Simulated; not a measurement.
Reactions of AlF$_{2}$HO (`[OH][Al]([F])[F]`).

Computed with an electronic-structure code on PBE0-D4/def2-TZVP structures; ΔE is electronic, products minus reactants. CCSD(T)/CBS adds triple-zeta CCSD(T) − MP2 to the extrapolated MP2 energy (def2 sets, frozen cores). This one scheme is used for every species. No spin–orbit coupling; open shells (•) take unrestricted orbitals. For Br, Se outer-core shells are correlated without core-valence functions, which leaves a few kJ/mol of doubt a bond. Scalar relativity is left out up to krypton. Each species was taken in one conformer, which may not be the lowest. Close contacts that the SMILES don't draw, and that count in the energies: Cl···Al 2.59 Å in `[OH][Al]([F])[CH2]Cl`.

(1) Order these by ΔE at CCSD(T)/CBS, lowest first. (An estimate is asked.)
A. `[OH][Al]([F])[F]` + `C[SeH]` → `C[Se][Al]([F])[F]` + H₂O
B. `[OH][Al]([F])[F]` + CH₃OH → `C[O][Al]([F])[F]` + H₂O
C. `[OH][Al]([F])[F]` + HBr → `[F][Al]([F])[Br]` + H₂O
D. `[OH][Al]([F])[F]` + H–F → `[F][Al]([F])[F]` + H₂O
E. `[OH][Al]([F])[F]` + `CCF` → `[OH][Al]([F])[CH2]CF` + H–F
F. `[OH][Al]([F])[F]` + `FC[SiH](F)CCl` → `[OH][Al]([F])[CH2]Cl` + `FC[SiH](F)F`
G. `[OH][Al]([F])[F]` + `BO` → `B[O][Al]([OH])[F]` + H–F
H. `[OH][Al]([F])[F]` + `F[C](F)F`• → `[O][Al]([F])[F]`• + `FC(F)F`

Largest T1 diagnostic: 0.014, for `F[C](F)F`•.

## Answers

(1) D (-42.1 kJ/mol), C (-23.5 kJ/mol), B (+2.2 kJ/mol), A (+15.8 kJ/mol), F (+27.4 kJ/mol), G (+47.9 kJ/mol), H (+72.4 kJ/mol), E (+175.1 kJ/mol).

Wall-clock times of runs on species here (2 to 11 atoms): PBE0-D4/def2-TZVP relaxation (20 runs), 0.76 to 49 s each; PBE0-D4/def2-TZVP vibrational analysis (19 runs), 0.8 s to 6.2 min each. They ran on 2 to 4 threads of various AMD EPYC, Arm Neoverse and Intel Xeon processors (where recorded). Some hosts were shared with other jobs. The program was a development build.
